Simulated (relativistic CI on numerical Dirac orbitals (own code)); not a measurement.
Radial Dirac CI calculation of Pu4+: levels, rates and radial parameters.

Command:

```sh
python run_levels.py task.json out
```

Input:

```
atom Pu  Z=94  charge=4  electrons=90
nucleus A=244  rms_radius_fm=5.8948
hamiltonian dirac-coulomb  breit=on  qed=on  c_scale=1
orbitals kli  potential=per-configuration
slater_scale 0.85
correlation p86
mixing on
configurations
  [Rn] 5f4
  [Rn] 5f3 6d
  [Rn] 5f2 6d2
  [Rn] 5f3 7s
  [Xe] 4f14 5d10 5f4 6s2 6p5 6d
  [Xe] 4f14 5d10 5f6 6s2 6p4
  [Rn] 5f3 7p
  [Xe] 4f14 5d10 5f5 6s2 6p5
  [Rn] 5f3 5g
  [Rn] 5f2 6d 7s
  [Rn] 5f3 7d
  [Rn] 5f3 8s
  [Rn] 5f3 6f
  [Rn] 5f2 6f2
  [Rn] 5f2 7s2
  [Rn] 5f3 8p
  [Rn] 5f2 6d 7p
  [Rn] 5f3 9s
end
```

Hardware: one thread of Neoverse-V2, on a shared host. Rates were computed among at most 500 levels.

Question: How large is the problem, and how long does it take?

Answer: 15955 determinants at the lowest M give 15955 levels; 173 SCF iterations in all; about 58 s of CPU and 0.95 GiB at the peak.
